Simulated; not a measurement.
A nudged elastic band was laid between two geometries of AlCl₃H₂ (6 atoms, charge 0, multiplicity 1).

Computed with an electronic-structure code, RKS B3LYP-D4/def2-SVP.

| Quantity | Value |
| --- | --- |
| movable images | 5 |
| climbing image | yes |
| spring | 5.0 eV/Å² |
| optimiser | quadratic models (default) |
| start path | through a guess of the saddle point |
| force threshold | 0.05 eV/Å |
| iteration limit | 60 |
| end points | relaxed |

First end point:

```xyz
6
Properties=species:S:1:pos:R:3
Al 0.156 0.620 -0.501
H 1.466 -0.199 -0.777
Cl -1.453 0.518 -1.864
Cl 0.206 2.275 0.809
H 0.330 -1.986 1.081
Cl -0.706 -1.227 1.252
```

Last end point:

```xyz
6
Properties=species:S:1:pos:R:3
Al -0.563 0.411 0.084
H 1.425 -0.693 -0.463
Cl -1.153 0.324 -1.920
Cl 0.500 2.078 0.766
H 1.139 -1.161 0.070
Cl -1.347 -0.957 1.463
```

**Question.** Which bonds break or form, and what moves?

**Answer.** Bonds broken: Al1–H2, H5–Cl6. Bonds formed: Al1–Cl6, H2–H5. AlCl3H2 becomes AlCl3 + H2.

**Question.** What energy profile does the band end with?

**Answer.** The run converged. The highest image is number 3 of 0 to 6, 0.258 eV above the first end and 1.359 eV above the last; the last end lies 1.100 eV below the first. A vibrational analysis at the climbing image gives one clearly imaginary mode, 667i cm⁻¹: a first-order saddle point. The orbitals stay closed-shell, which can raise the energy where a bond breaks towards radicals; this wasn't checked here.

| image | path coordinate (Å) | energy (eV) | Al1–H2 (Å) | H5–Cl6 (Å) | Al1–Cl6 (Å) |
| --- | --- | --- | --- | --- | --- |
| 0 | 0.00 | 0.000 | 1.57 | 1.30 | 2.69 |
| 1 | 0.41 | 0.036 | 1.57 | 1.30 | 2.66 |
| 2 | 0.82 | 0.134 | 1.59 | 1.32 | 2.61 |
| 3 | 1.23 | 0.258 | 1.65 | 1.44 | 2.43 |
| 4 | 1.70 | -0.371 | 1.84 | 1.87 | 2.22 |
| 5 | 2.16 | -0.986 | 2.12 | 2.34 | 2.12 |
| 6 | 2.62 | -1.100 | 2.34 | 2.86 | 2.09 |

**Question.** What is the geometry of the highest image?

**Answer.** 
```xyz
6
Properties=species:S:1:pos:R:3
Al -0.040 0.464 -0.279
H 1.217 -0.594 -0.368
Cl -1.352 0.441 -1.914
Cl 0.337 2.222 0.799
H 0.524 -1.242 0.489
Cl -0.685 -1.290 1.274
```

**Question.** What are the harmonic wavenumbers there?

**Answer.** 667i, 102, 132, 188, 450, 450, 473, 619, 960, 1048, 1503, 1856 cm⁻¹.

The band took 7 iterations and about 80 core-seconds.

Time of the run: 42 s on 2 threads of Intel(R) Xeon(R) Platinum 8488C (Sapphire Rapids), on a shared host, peak memory 0.19 GiB.
